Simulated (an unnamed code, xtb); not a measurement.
One start relaxed at several levels (xtb for GFN2-xTB, else the unnamed code in def2-TZVP; correlated levels with the program's default frozen cores; the unnamed code runs unrestricted): [K(OH)]+ (intended: bonds K1–O2, O2–H3), every atom displaced at random, sigma 0.20 A.

```xyz
3

K      0.3809    -1.5661    -0.1574
O      0.1454     0.3215     0.1533
H     -0.5262     1.2447     0.0041
```
Charge +1, spin multiplicity 2.

Bonds are judged by distance (1.2 times the sum of covalent radii, 1.32 for bridging hydrogen, 1.5 where pieces are held stiffly; atoms across a flat four-ring of two O, N, S or halogen bridges, and doubly bridged s-block atoms, are not joined).

The multiplicity alone is fixed; the levels may sit in different spatial states.

| level | first stationary point | lowering from it (kcal/mol) | final structure | point group | K–O bonds (Å) | O–H bonds (Å) | lowest mode (cm⁻¹) | rough cost (core-s, shared machine) |
|---|---|---|---|---|---|---|---|---|
| GFN2-xTB | minimum | 0.0 | same bonds | C∞v | 2.378 | 0.972 | 153 | - |
| HF | minimum | 0.0 | same bonds | C∞v | 2.741 | 0.955 | 175 | 50 |
| r2SCAN0 | minimum | 0.0 | same bonds | C∞v | 2.670 | 0.969 | 96 | 200 |
| MP2 | minimum | 0.0 | same bonds | C∞v | 2.693 | 0.974 | 188 | 90 |
| CCSD(T) | minimum | 0.0 | same bonds | C∞v | 2.698 | 0.977 | 187 | 1000 |

GFN2-xTB: This xTB method has no spin polarisation; the multiplicity only sets the occupations.
HF: At the end point <S²> = 0.76.
HF, r2SCAN0: This linear structure has bending modes that are not degenerate, as happens for one component of a Π or Δ state; one real determinant describes such a state only in part.
HF, r2SCAN0: The multiplicity was held at 2; other spin states were not compared, and one may lie lower.
r2SCAN0: At the end point <S²> = 0.75.
MP2, CCSD(T): At the end point <S²> of the reference = 0.76.
MP2, CCSD(T): Frozen core orbitals: 6, fewer than the noble-gas cores hold.
